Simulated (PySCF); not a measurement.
**Relativistic effects on the NMR shieldings of AuCl3(PMe3) (SMILES C[P](C)(C)->[Au]([Cl])([Cl])[Cl])**

Geometry:
```json
{"atom": "Au1", "x (Å)": "0.010", "y (Å)": "2.188", "z (Å)": "-0.027"}
{"atom": "Cl2", "x (Å)": "2.316", "y (Å)": "2.257", "z (Å)": "0.042"}
{"atom": "Cl3", "x (Å)": "-0.124", "y (Å)": "4.504", "z (Å)": "-0.057"}
{"atom": "Cl4", "x (Å)": "-2.306", "y (Å)": "1.964", "z (Å)": "-0.091"}
{"atom": "P5", "x (Å)": "0.036", "y (Å)": "-0.137", "z (Å)": "0.005"}
{"atom": "C6", "x (Å)": "-0.851", "y (Å)": "-0.740", "z (Å)": "1.464"}
{"atom": "C7", "x (Å)": "-0.808", "y (Å)": "-0.787", "z (Å)": "-1.459"}
{"atom": "C8", "x (Å)": "1.679", "y (Å)": "-0.894", "z (Å)": "0.039"}
{"atom": "H9", "x (Å)": "-0.891", "y (Å)": "-1.839", "z (Å)": "1.464"}
{"atom": "H10", "x (Å)": "-1.864", "y (Å)": "-0.314", "z (Å)": "1.442"}
{"atom": "H11", "x (Å)": "-0.337", "y (Å)": "-0.388", "z (Å)": "2.370"}
{"atom": "H12", "x (Å)": "-1.822", "y (Å)": "-0.365", "z (Å)": "-1.480"}
{"atom": "H13", "x (Å)": "-0.267", "y (Å)": "-0.460", "z (Å)": "-2.359"}
{"atom": "H14", "x (Å)": "-0.842", "y (Å)": "-1.886", "z (Å)": "-1.426"}
{"atom": "H15", "x (Å)": "2.244", "y (Å)": "-0.575", "z (Å)": "-0.847"}
{"atom": "H16", "x (Å)": "2.224", "y (Å)": "-0.542", "z (Å)": "0.924"}
{"atom": "H17", "x (Å)": "1.576", "y (Å)": "-1.989", "z (Å)": "0.057"}
```

Method: GIAO shieldings at PBE0/pcSseg-1 (x2c-TZVPall-2c with s functions decontracted on Au), isolated molecule, finite nuclei, PBE0-D3(BJ)/def2-SVP geometry; PySCF 2.14 with density-fitted X2C routines.

Equivalent atoms are averaged.

Isotropic shieldings, SFX2C-1e:
```tsv
atoms	σ (ppm)
Au1	5066
C6/C7/C8	168.4
H9/H10/H11/H12/H13/H14/H15/H16/H17	29.49
```

Q: What does spin–orbit coupling add to each value?

A: 
```json
{"atoms": "Au1", "place against the nearest atom past Zn": "itself", "spin change": "+4602", "σ, full (ppm)": "9668"}
{"atoms": "C6/C7/C8", "place against the nearest atom past Zn": "2 bonds away", "spin change": "+2.6", "σ, full (ppm)": "171.0"}
{"atoms": "H9/H10/H11/H12/H13/H14/H15/H16/H17", "place against the nearest atom past Zn": "3 bonds away", "spin change": "-0.02", "σ, full (ppm)": "29.47"}
```

Spin change: spin–orbit X2C less spin-free X2C; at a heavy nucleus it also holds the spin-dependent field terms, which shield all compounds of the element alike (a few ppm at F already). Among H and C the largest spin change is at C6/C7/C8 (2 bonds away): shielded by 2.6 ppm, so its chemical shift falls against a spin-free estimate.

Q: How much does spin–orbit coupling lower the total energy, and what happens to the HOMO–LUMO gap?

A: With screened-nuclear spin–orbit coupling the energy falls by 512.5 eV, nearly all of it in the cores of the heavy atoms; the gap goes from 4.02 to 4.04 eV.

Run times: of two timed runs behind this (inputs of 17 atoms), the shorter needed 4.2 min of wall time and the longer 19 min, on one thread of Arm Neoverse V2. The hosts were shared with other jobs, which can slow a run.
